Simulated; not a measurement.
Reactions of `FC([SiH3])S`.

Isolated molecules relaxed with PBE0-D4/def2-TZVP; ΔE leaves out vibrations. CCSD(T)/CBS adds triple-zeta CCSD(T) − MP2 to the extrapolated MP2 energy (def2 sets, frozen cores). This one scheme is used for every species. Functionals use def2-TZVPP. B3LYP here is the variant with VWN-RPA as its local correlation; programs differ in this. def2 core potentials past Kr. For Br, Sn outer-core shells are correlated without core-valence functions, which leaves a few kJ/mol of doubt a bond. Scalar relativity is left out up to krypton. One conformer a species, not always the lowest.

| reaction | CCSD(T)/CBS(def2) (kcal/mol) |
| --- | --- |
| `FC([SiH3])S` → `FCS` + `[SiH2]` | ? |
| `FC([SiH3])S` → `C[SiH](F)S` | -86.5 |
| `FC([SiH3])S` + `[OH][Al]([Cl])[Br]` → `[SiH3][O][Al]([Cl])[Br]` + `FCS` | -29.4 |
| `FC([SiH3])S` + `OC[SiH2]O` → `OC[SiH2]O[SiH3]` + `FCS` | -29.9 |
| `FC([SiH3])S` + `CB(O)F` → `CB(F)O[SiH3]` + `FCS` | -23.9 |
| `FC([SiH3])S` + H₂S → `FC(S)S` + SiH₄ | ? |
| `FC([SiH3])S` + CH₃SH → `CSC([SiH3])S` + H–F | -13.9 |
| `FC([SiH3])S` + `O=C([SiH3])S` → `O=C([SiH3])S[SiH3]` + `FCS` | -18.6 |
| `FC([SiH3])S` + `BO` → `OBC(F)S` + SiH₄ | -6.8 |
| `FC([SiH3])S` + `[NH2][SnH]([OH])[F]` → `[NH2][SnH]([F])[O][SiH3]` + `FCS` | ? |

Question: Fill in the missing values. (Best estimate.)

Answer: the program gave: `FC([SiH3])S` → `FCS` + `[SiH2]`: +52.7 kcal/mol; `FC([SiH3])S` + H₂S → `FC(S)S` + SiH₄: +10.0 kcal/mol; `FC([SiH3])S` + `[NH2][SnH]([OH])[F]` → `[NH2][SnH]([F])[O][SiH3]` + `FCS`: -28.4 kcal/mol.

Largest T1 diagnostic: 0.017, for `O=C([SiH3])S`.

Wall times of runs on species here (2 to 13 atoms): PBE0-D4/def2-TZVPP single point (22 runs), 0.15 to 6 s each; PBE0-D4/def2-TZVP vibrational analysis (18 runs), 0.9 s to 2.7 min each. They ran on 2 to 4 threads of various AMD EPYC, Arm Neoverse and Intel Xeon processors (where recorded). Some hosts were shared with other jobs. The program was a development build.
